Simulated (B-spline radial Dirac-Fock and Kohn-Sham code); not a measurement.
**Scattering functions of Ho⁺**

System: holmium as Ho⁺, [Xe] 4f11 6s1, inside a Watson sphere of charge -1 and radius 1.8 Å (a model of the Madelung potential; inside it an electron's potential energy is raised by 8.0 eV).

Method: Dirac-Fock densities. Computed with a radial finite-basis atomic code. f₀ is the Fourier transform of the spherical electron density, S the Waller-Hartree incoherent function, and s = sin θ/λ. The electron scattering factor follows from the Mott-Bethe formula f_e = 0.023934 Å⁻¹·(Z − f₀)/s².

| s (Å⁻¹) | f₀ | S | f_e (Å) |
| --- | --- | --- | --- |
| 0 | 66.000 | 0.000 | – |
| 0.09 | 63.073 | 3.208 | 11.604 |
| 0.11 | 61.975 | 4.190 | 9.940 |
| 0.13 | 60.798 | 5.216 | 8.783 |
| 0.16 | 58.907 | 6.804 | 7.566 |
| 0.2 | 56.207 | 8.899 | 6.458 |
| 0.25 | 52.709 | 11.368 | 5.472 |
| 0.31 | 48.614 | 14.111 | 4.579 |
| 0.38 | 44.248 | 17.046 | 3.771 |
| 0.47 | 39.405 | 20.376 | 2.990 |
| 0.58 | 34.480 | 23.841 | 2.314 |
| 0.71 | 29.699 | 27.392 | 1.771 |
| 0.88 | 24.788 | 31.474 | 1.305 |
| 1.08 | 20.681 | 35.676 | 0.950 |
| 1.33 | 17.422 | 40.200 | 0.671 |
| 1.64 | 14.831 | 44.624 | 0.464 |
| 2.03 | 12.189 | 48.548 | 0.318 |
| 2.5 | 9.370 | 51.829 | 0.221 |
| 3.08 | 6.909 | 54.756 | 0.152 |
| 3.79 | 5.359 | 57.357 | 0.103 |
| 4.67 | 4.418 | 59.631 | 0.069 |
| 5.76 | 3.513 | 61.528 | 0.046 |
| 7.1 | 2.552 | 62.964 | 0.031 |

f₀ starts at the number of electrons, 66, and has fallen to half at s ≈ 0.62 Å⁻¹. The sum of ⟨r²⟩ over the electrons is 63.57 bohr². For an ion f_e diverges as s goes to zero, because of the net charge.
